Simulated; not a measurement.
Reactions of CdH5NOSi, SMILES `[NH2][Cd][O][SiH3]`.

Calculated with an electronic-structure code (gas phase, PBE0-D4/def2-TZVP geometries, no zero-point term in ΔE). CCSD(T)/CBS is the MP2 limit (def2-TZVPP, def2-QZVPP) plus CCSD(T) − MP2 in def2-TZVPP, frozen cores. This one scheme is used for every species. DFT in def2-TZVPP. Elements past krypton have def2 core potentials. For Cd outer-core shells are correlated without core-valence functions, which leaves a few kJ/mol of doubt a bond. One conformer a species, not always the lowest.

```json
{"reaction": "`[NH2][Cd][O][SiH3]` + H–F → `[NH2][Cd][F]` + `O[SiH3]`", "CCSD(T)/CBS(def2) (kJ/mol)": "-6"}
{"reaction": "`[NH2][Cd][O][SiH3]` → `[NH2][Cd][OH]` + `[SiH2]`", "CCSD(T)/CBS(def2) (kJ/mol)": "?"}
{"reaction": "`[NH2][Cd][O][SiH3]` + H₂S → `[NH2][Cd][SH]` + `O[SiH3]`", "CCSD(T)/CBS(def2) (kJ/mol)": "-62"}
{"reaction": "`[NH2][Cd][O][SiH3]` + `BC[SiH2]S` → `BC[SiH2]S[SiH3]` + `[NH2][Cd][OH]`", "CCSD(T)/CBS(def2) (kJ/mol)": "45"}
{"reaction": "`[NH2][Cd][O][SiH3]` + H–F → `[F][Cd][O][SiH3]` + NH₃", "CCSD(T)/CBS(def2) (kJ/mol)": "?"}
{"reaction": "`[NH2][Cd][O][SiH3]` + NH₃ → `[NH2][Cd][NH2]` + `O[SiH3]`", "CCSD(T)/CBS(def2) (kJ/mol)": "?"}
{"reaction": "`[NH2][Cd][O][SiH3]` + H₂O → `[OH][Cd][O][SiH3]` + NH₃", "CCSD(T)/CBS(def2) (kJ/mol)": "-9"}
{"reaction": "`[NH2][Cd][O][SiH3]` + HCl → `[NH2][Cd][Cl]` + `O[SiH3]`", "CCSD(T)/CBS(def2) (kJ/mol)": "-93"}
{"reaction": "`[NH2][Cd][O][SiH3]` + `[BH2][AlH][OH]` → `[BH2][AlH][O][SiH3]` + `[NH2][Cd][OH]`", "CCSD(T)/CBS(def2) (kJ/mol)": "1"}
{"reaction": "`[NH2][Cd][O][SiH3]` + `C=C(N)S` → `C=C(N)S[SiH3]` + `[NH2][Cd][OH]`", "CCSD(T)/CBS(def2) (kJ/mol)": "46"}
```

Fill in the missing values. (Estimate.)

Computed: `[NH2][Cd][O][SiH3]` → `[NH2][Cd][OH]` + `[SiH2]`: +344.2 kJ/mol; `[NH2][Cd][O][SiH3]` + H–F → `[F][Cd][O][SiH3]` + NH₃: -35.1 kJ/mol; `[NH2][Cd][O][SiH3]` + NH₃ → `[NH2][Cd][NH2]` + `O[SiH3]`: +43.0 kJ/mol.

Largest T1 diagnostic: 0.016, for `[F][Cd][O][SiH3]`.

Wall-clock times of runs on species here (2 to 14 atoms): PBE0-D4/def2-TZVPP single point (21 runs), 0.15 to 6 s each; PBE0-D4/def2-TZVP relaxation (21 runs), 0.6 s to 1.8 min each; MP2/def2-QZVPP single point (13 runs), 4.3 to 49 s each; PBE0-D4/def2-TZVP vibrational analysis (20 runs), 0.8 s to 3.4 min each. They ran on 2 to 4 threads of various AMD EPYC, Arm Neoverse and Intel Xeon processors (where recorded). Some hosts were shared with other jobs. The program was a development build.
